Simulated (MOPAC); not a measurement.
MOPAC input (PM7):

```
PM7 FORCE THERMO(298,298) PRECISE LET CHARGE=-1 GEO-OK AUX(PRECISION=9) THREADS=1
FOS

O    -1.22562928 1   -0.54884332 1    0.00728571 1
S    -0.10455669 1    0.48089299 1    0.01852277 1
F     1.29548340 1   -0.37516650 1   -0.04010654 1
```

Output:

```
 *******************************************************************************
 **                                                                           **
 **                              MOPAC v23.2.5                                **
 **                                                                           **
 *******************************************************************************
 ** MOPAC's Digital Object Identifier: https://doi.org/10.5281/zenodo.6511958 **
 **                                                                           **
 ** Please cite the open-source release paper for use of this MOPAC version:  **
 ** J. E. Moussa and J. J. P. Stewart (2026)                                  **
 ** MOPAC: An open-source semiempirical molecular orbital program             **
 ** J. Open Source Softw., 11(119), 8025, https://doi.org/10.21105/joss.08025 **
 *******************************************************************************

                              PM7 CALCULATION RESULTS

 *******************************************************************************
 *  PM7        - The PM7 Hamiltonian to be used
 *  GEO-OK     - OVERRIDE INTERATOMIC DISTANCE AND OTHER SAFETY CHECKS
 *
 *
 *
 *                 CHARGE ON SYSTEM = -1
 *
 *
 *
 *  LET        - OVERRIDE SOME SAFETY CHECKS
 *  PRECISE    - TIGHTER CRITERIA TO BE USED
 *  FORCE      - FORCE CALCULATION SPECIFIED
 *  AUX        - OUTPUT AUXILIARY INFORMATION
 *  THERMO     - THERMODYNAMIC QUANTITIES TO BE CALCULATED
 *******************************************************************************
PM7 FORCE THERMO(298,298) PRECISE LET CHARGE=-1 GEO-OK AUX(PRECISION=9) THREADS=1
 FOS

   ATOM   CHEMICAL          X               Y               Z
  NUMBER   SYMBOL      (ANGSTROMS)     (ANGSTROMS)     (ANGSTROMS)

     1       O         -1.22562928  *  -0.54884332  *   0.00728571  *
     2       S         -0.10455669  *   0.48089299  *   0.01852277  *
     3       F          1.29548340  *  -0.37516650  *  -0.04010654  *

          CARTESIAN COORDINATES

    NO.       ATOM           X           Y           Z

     1         O         -1.2256     -0.5488      0.0073
     2         S         -0.1046      0.4809      0.0185
     3         F          1.2955     -0.3752     -0.0401

 General Reference for PM7:
 "Optimization of Parameters for Semiempirical Methods VI: More Modifications to the
 NDDO Approximations and Re-optimization of Parameters", J. J. P. Stewart, J. Mol. Mod., 1:32, 19 (2013)
 https://link.springer.com/article/10.1007/s00894-012-1667-x

           Empirical Formula: O S F  =     3 atoms

      MOLECULAR POINT GROUP   :   Cs

      RHF CALCULATION, NO. OF DOUBLY OCCUPIED LEVELS = 10

          HEAT OF FORMATION =     -97.360659 KCALS/MOLE

          CARTESIAN COORDINATE DERIVATIVES

   NUMBER  ATOM         X            Y            Z

     1       O     -0.013641    -0.008810    -0.000000
     2       S      0.006805     0.014778     0.000000
     3       F      0.006836    -0.005968    -0.000000

 DIPOLE           X         Y         Z       TOTAL
 POINT-CHG.    -2.288    -3.372     0.000     4.075
 HYBRID        -1.192     0.944     0.000     1.521
 SUM           -3.480    -2.428     0.000     4.243

          GRADIENT NORM =   0.02471

          MOLECULAR WEIGHT =   67.06

          ROTATIONAL CONSTANTS IN CM(-1)

          A =    1.12979060   B =    0.29967204   C =    0.23684890

           PRINCIPAL MOMENTS OF INERTIA IN UNITS OF 10**(-40)*GRAM-CM**2

          A =       24.7769   B =       93.4113   C =      118.1882

          ORIENTATION OF MOLECULE IN FORCE CALCULATION

    NO.       ATOM         X         Y         Z

     1          O      -1.2870   -0.4473    0.0000
     2          S       0.2353   -0.4473    0.0000
     3          F       0.6868    1.1315   -0.0000

    FIRST DERIVATIVES WILL BE USED IN THE CALCULATION OF SECOND DERIVATIVES

    FOR POINT-GROUP Cs   THERE ARE   2 UNIQUE SYMMETRY FUNCTIONS.

(To convert to Hartree/Bohr^2, multiply by (10^(-21) x N x a0^2)/(4.184 x 627.51) =  0.0642)

           FORCE MATRIX IN MILLIDYNES/ANGSTROM

                  O  1       S  2       F  3
 ------------------------------------------
     O    1   6.213089
     S    2   5.953329   6.811926
     F    3   0.538026   2.650529   2.886516

          HEAT OF FORMATION =     -97.360659 KCALS/MOLE

          ZERO POINT ENERGY       2.709 KCAL/MOL

           NORMAL COORDINATE ANALYSIS (Total motion = 1 Angstrom)

   Root No.       1         2         3

                 1 A'      2 A'      3 A'

                 281.8     629.2     984.1

           1    0.1274   -0.0505    0.6592
           2    0.4080   -0.0054    0.0073
           3   -0.0000    0.0000   -0.0000
           4    0.1390   -0.0752   -0.3230
           5   -0.1818   -0.3394    0.0049
           6    0.0000    0.0000   -0.0000
           7   -0.3418    0.1695   -0.0101
           8   -0.0368    0.5772   -0.0145
           9    0.0000   -0.0000    0.0000

           MASS-WEIGHTED COORDINATE ANALYSIS (NORMAL COORDINATES)

   Root No.       1         2         3

                 1 A'      2 A'      3 A'

                 281.8     629.2     984.1

           1    0.1948   -0.0615    0.8214
           2    0.6237   -0.0066    0.0091
           3   -0.0000    0.0000   -0.0000
           4    0.3007   -0.1297   -0.5697
           5   -0.3934   -0.5849    0.0087
           6    0.0000    0.0000   -0.0000
           7   -0.5694    0.2249   -0.0137
           8   -0.0613    0.7659   -0.0197
           9    0.0000   -0.0000    0.0000

          DESCRIPTION OF VIBRATIONS

 VIBRATION          1    1A'         ATOM PAIR     ENERGY CONTRIBUTION    RADIAL
 FREQUENCY           281.76         S 2 -- F 3         +52.3% ( 81.5%)      0.7%
 TRANSITION DIPOLE   1.3569         O 1 -- S 2         +47.7% ( 77.8%)      1.1%
 TRAVEL (Ang.)       0.1864
 REDUCED MASS        6.8859
 EFFECTIVE MASS     21.8037
 FORCE CONSTANT      0.3221

 VIBRATION          2    2A'         ATOM PAIR     ENERGY CONTRIBUTION    RADIAL
 FREQUENCY           629.20         S 2 -- F 3         +87.8% ( 99.9%)    100.0%
 TRANSITION DIPOLE   3.6580         O 1 -- S 2         +12.2% ( 37.2%)      1.4%
 TRAVEL (Ang.)       0.0951
 REDUCED MASS       11.8454
 EFFECTIVE MASS     23.3240
 FORCE CONSTANT      2.7630

 VIBRATION          3    3A'         ATOM PAIR     ENERGY CONTRIBUTION    RADIAL
 FREQUENCY           984.14         O 1 -- S 2         +90.2% ( 99.9%)    100.0%
 TRANSITION DIPOLE   3.0507         S 2 -- F 3          +9.8% ( 33.0%)      5.1%
 TRAVEL (Ang.)       0.0802
 REDUCED MASS       10.6639
 EFFECTIVE MASS     20.6205
 FORCE CONSTANT      6.0853

      SYMMETRY NUMBER FOR POINT-GROUP Cs  =  1

          SYSTEM IS A GROUND STATE

 FOS

          MOLECULE IS NOT LINEAR

          THERE ARE  3 GENUINE VIBRATIONS IN THIS SYSTEM
          THIS THERMODYNAMICS CALCULATION IS LIMITED TO
          MOLECULES WHICH HAVE NO INTERNAL ROTATIONS

                    CALCULATED THERMODYNAMIC PROPERTIES
                                          *
   TEMP. (K)   PARTITION FUNCTION   H.O.F.    ENTHALPY  HEAT CAPACITY ENTROPY
                                   KCAL/MOL   CAL/MOLE    CAL/K/MOL  CAL/K/MOL

 298.00  VIB.     0.1425D+01                   393.1161     3.0714     2.0232
         ROT.     0.1866D+05                   888.2803     2.9808    22.5230
         INT.     0.2659D+05                  1281.3964     6.0522    24.5462
         TRA.     0.5309D+27                  1480.4672     4.9680    38.5246
         TOT.                      -97.361    2761.8636    11.0202    63.0708

   *: NOTE: HEATS OF FORMATION ARE RELATIVE TO THE
            ELEMENTS IN THEIR STANDARD STATE AT 298K
              (=  Standard Enthalpy of Formation).

            Hvib:  Zero-point energy is not included.
                   frequencies of less than zero cm-1 are not included.
            Hrot = (3/2)RT
            Htra = (3/2)RT + pV = (5/2)RT

            Heat capacity is Cp, not Cv

          For more information, see: HTTP://OpenMOPAC.net/Manual/thermochemistry.html

           FORCE CONSTANT IN CARTESIAN COORDINATES (Millidynes/A)

    ATOM   CHEMICAL       X               Y               Z
   NUMBER   SYMBOL  FORCE CONSTANT  FORCE CONSTANT  FORCE CONSTANT

      1       O        6.202920        0.292580        0.000090
      2       S        6.198199        2.791424       -0.000031
      3       F        0.514383        2.607509        0.000237

 **********************
 *                    *
 * JOB ENDED NORMALLY *
 *                    *
 **********************

 == MOPAC DONE ==
```

The dipole moment of an ion depends on the origin.
